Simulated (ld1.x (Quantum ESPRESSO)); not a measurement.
Logarithmic derivatives: actinium, TM

```json
{"Element": "Ac (Z = 89)", "Generator": "ld1.x (Quantum ESPRESSO) 7.5", "Type": "norm-conserving Troullier–Martins (Kleinman–Bylander form)", "Functional": "PBE", "Relativity": "scalar-relativistic", "Frozen core": "[Xe] 4f14 5d10", "Valence charge": "11", "Reference configuration": "6s2 6p6 6d1 7s2 7p0", "Partial waves": "6s (bound): rc 2.55 bohr; 6p (bound): rc 3.40 bohr; 6d (bound): rc 3.95 bohr; 5f channel at 0.5 Ry: rc 4.10 bohr", "Local potential": "all-electron potential smoothed inside 2.45 bohr (lloc = -1)", "Core correction": "Bessel-smoothed model core inside 1.30 bohr"}
```

Occupied shells without a wave of their own: 7s. They enter only through the test configuration that unscreens the potential, and ld1.x also counts them in the model core charge.

The phase is arctan(r·u′/u) with u = r·R(r), unwrapped; energies in Ry, scanned from -5 to 5 Ry. A pole is an energy at which the radial function vanishes at the test radius. The pseudo phase is shifted by a multiple of π to meet the all-electron one at the reference energy, and phase errors are pseudo minus all-electron; the curves can meet again beyond the range given. Levels narrower than the energy grid can be missing from the lists of poles.

| channel | radius (bohr) | reference energy (Ry) | poles, all-electron | poles, pseudo | unbroken range about the reference energy with phases within 0.05 rad | phase error 1 Ry above the reference energy (rad) |
| --- | --- | --- | --- | --- | --- | --- |
| s | 4.45 | -2.98 | 0.34, 3.56 | 0.17, 1.79, 4.39 | below -0.6 | -0.000 |
| p | 4.45 | -1.48 | -1.46, 1.13, 4.65 | -1.46, 0.95, 3.23 | below -0.2 | -0.006 |
| d | 4.45 | -0.17 | 0.08, 2.48 | 0.08, 2.28, 4.99 | below 0.8 | -0.042 |
| f | 4.45 | 0.50 | 0.05, 1.75, 4.62 | 1.02 | 0.3 to 0.6 | -0.400 |

Note: ghost state, extra bound levels that the all-electron valence spectrum of the same l lacks: f at -448.5 eV. A true bound ghost makes a file unfit for plane-wave use. The potential misses its own reference levels by up to 0.4 eV. ld1.x takes every shell without a wave as core, so the model core holds the 7s electrons as well and exchange and correlation see them twice. This cancels in the reference configuration, but the file is broken for other ones, and its errors say nothing about a proper core correction.

Phases in the s channel:

```json
{"E (Ry)": "-5.00", "all-electron": "1.465", "pseudo": "1.465"}
{"E (Ry)": "-4.48", "all-electron": "1.458", "pseudo": "1.458"}
{"E (Ry)": "-3.96", "all-electron": "1.450", "pseudo": "1.450"}
{"E (Ry)": "-3.44", "all-electron": "1.439", "pseudo": "1.439"}
{"E (Ry)": "-2.92", "all-electron": "1.433", "pseudo": "1.433"}
{"E (Ry)": "-2.40", "all-electron": "1.408", "pseudo": "1.408"}
{"E (Ry)": "-1.88", "all-electron": "1.379", "pseudo": "1.379"}
{"E (Ry)": "-1.36", "all-electron": "1.325", "pseudo": "1.324"}
{"E (Ry)": "-0.84", "all-electron": "1.174", "pseudo": "1.167"}
{"E (Ry)": "-0.32", "all-electron": "-0.471", "pseudo": "-0.755"}
{"E (Ry)": "0.20", "all-electron": "-1.514", "pseudo": "-1.582"}
{"E (Ry)": "0.72", "all-electron": "-1.674", "pseudo": "-1.822"}
{"E (Ry)": "1.24", "all-electron": "-1.856", "pseudo": "-4.232"}
{"E (Ry)": "1.76", "all-electron": "-3.115", "pseudo": "-4.702"}
{"E (Ry)": "2.28", "all-electron": "-4.462", "pseudo": "-4.885"}
{"E (Ry)": "2.80", "all-electron": "-4.623", "pseudo": "-6.633"}
{"E (Ry)": "3.32", "all-electron": "-4.690", "pseudo": "-7.691"}
{"E (Ry)": "3.84", "all-electron": "-4.736", "pseudo": "-7.800"}
{"E (Ry)": "4.36", "all-electron": "-4.783", "pseudo": "-7.852"}
{"E (Ry)": "4.88", "all-electron": "-4.856", "pseudo": "-7.894"}
```

Cost: the calculation behind this needed 3.7 s of wall time on one thread (processor not recorded).
